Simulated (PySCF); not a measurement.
## `C=C1[C@@H](CC)[C@@H]1[SiH2]O`, C$_{6}$H$_{12}$OSi

Geometry (Å), atoms numbered from 1 in this order:
```xyz
20

C    -0.7737    2.5326    0.0780
C    -0.4005    1.2791    0.1294
C     0.2677    0.1464   -0.5083
C     1.7743    0.1002   -0.6331
C     2.2807   -1.3385   -0.6461
C    -0.3882    0.0114    0.8663
Si   -1.9790   -0.9867    1.0547
O    -2.9302   -0.7967   -0.2502
H    -0.5360    3.1613   -0.7658
H    -1.3195    2.9956    0.8852
H    -0.2465   -0.3328   -1.3365
H     2.0765    0.6033   -1.5560
H     2.2232    0.6423    0.2028
H     3.3645   -1.3635   -0.7344
H     1.9950   -1.8473    0.2721
H     1.8534   -1.8828   -1.4856
H     0.2968   -0.0299    1.7059
H    -2.6636   -0.5305    2.2680
H    -1.7284   -2.4208    1.0214
H    -3.1717    0.0681   -0.5709
```

Computed with TDDFT BHandHLYP/def2-SVPD circular dichroism and optical rotation, one conformer, gas phase (PySCF 2.14.0). Geometry: GFN2-xTB.

The molecule is flexible and this is one conformer; a measurement averages over conformers. States above about 8.4 eV (minus the energy of the highest occupied orbital) lie near or above the ionisation threshold and depend on the basis.

Draw the ECD and absorption spectra from the lowest 12 states, each a Gaussian of half-width 0.35 eV at 1/e height.


| E (eV) | λ (nm) | Δε (L mol⁻¹ cm⁻¹) | ε (L mol⁻¹ cm⁻¹) |
| --- | --- | --- | --- |
| 6.12 | 202 | +8.69 | 426 |
| 6.27 | 198 | +24.34 | 1250 |
| 6.42 | 193 | +46.52 | 2630 |
| 6.57 | 189 | +59.29 | 4270 |
| 6.72 | 184 | +46.29 | 6050 |
| 6.87 | 180 | +12.17 | 8810 |
| 7.02 | 177 | -21.02 | 13200 |
| 7.17 | 173 | -35.77 | 17700 |
| 7.32 | 169 | -30.96 | 18800 |
| 7.47 | 166 | -19.87 | 15500 |
| 7.62 | 163 | -16.44 | 10400 |
| 7.77 | 160 | -20.67 | 6600 |
| 7.92 | 156 | -23.66 | 4750 |
| 8.07 | 154 | -23.80 | 3810 |
| 8.22 | 151 | -28.46 | 3040 |
| 8.37 | 148 | -39.90 | 2370 |

Δε uses R in velocity form, ε uses f in length form. Only the states computed contribute, so the short-wavelength end is incomplete.

The PySCF run behind this (20 atoms in its input) needed 95 s of wall time on one thread of Arm Neoverse V2, with a peak memory of 1.1 GiB. The host was shared, so the time is rough.
